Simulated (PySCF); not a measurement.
H4Al2Cl4N2, singlet, geometry from GFN2-xTB (such geometries of metal compounds can be far from the true shape). Base run: PySCF with MP2/STO-3G.

Input for PySCF:
```python
from pyscf import gto, scf, mp

mol = gto.Mole()
mol.atom = '''
    Al    1.403608   -0.050997   -0.003511
    Al   -1.403457    0.051113    0.020575
    N     0.050925    1.390021    0.042111
    H     0.067377    2.029498   -0.751440
    H     0.079508    1.979804    0.872981
    Cl    2.369817   -0.073365    1.780200
    Cl    2.225934   -0.094072   -1.856412
    N    -0.050006   -1.389312    0.061930
    H    -0.080389   -2.039535   -0.722424
    H    -0.063846   -1.967721    0.901130
    Cl   -2.338028    0.097887    1.820595
    Cl   -2.258372    0.069049   -1.817935
'''
mol.basis = 'sto-3g'
mol.charge = 0
mol.spin = 0
mol.verbose = 4
mol.build()

mf = scf.RHF(mol)
mf.kernel()

pt = mp.MP2(mf, frozen=32)
pt.kernel()
print('E(MP2) = %.10f' % pt.e_tot)
```

Each row names what was changed in the base input (with any setting that the change needs).

| change | basis functions | E (Eh) | MP2 correlation (Eh) | SCF-reference HOMO (eV) | SCF-reference HOMO-LUMO gap (eV) | SCF-reference dipole (D) |
|---|---|---|---|---|---|---|
| base | 68 | -2406.94457 | -0.16393 | -10.51 | 19.12 | 0.25 |
| basis = 3-21G | 104 | -2421.94773 | -0.44785 | -12.76 | 15.59 | 0.26 |
| basis = 6-31G | 104 | -2433.69673 | -0.44058 | -12.76 | 15.15 | 0.25 |
| basis = pcseg-0 | 104 | ? | ? | ? | ? | 0.26 |
| basis = def2-SV(P) | 144 | -2433.68581 | -0.96936 | -12.27 | 15.43 | 0.20 |
| basis = 6-31G* | 144 | -2434.37978 | -0.94616 | -12.36 | 15.30 | 0.21 |

### Question
What belongs in the gaps?

### Answer

- basis = pcseg-0, E (Eh): -2430.79496
- basis = pcseg-0, MP2 correlation (Eh): -0.44984
- basis = pcseg-0, SCF-reference HOMO (eV): -12.87
- basis = pcseg-0, SCF-reference HOMO-LUMO gap (eV): 15.67

Totals compare only among sets that treat the same electrons; sets with core potentials leave the core out.
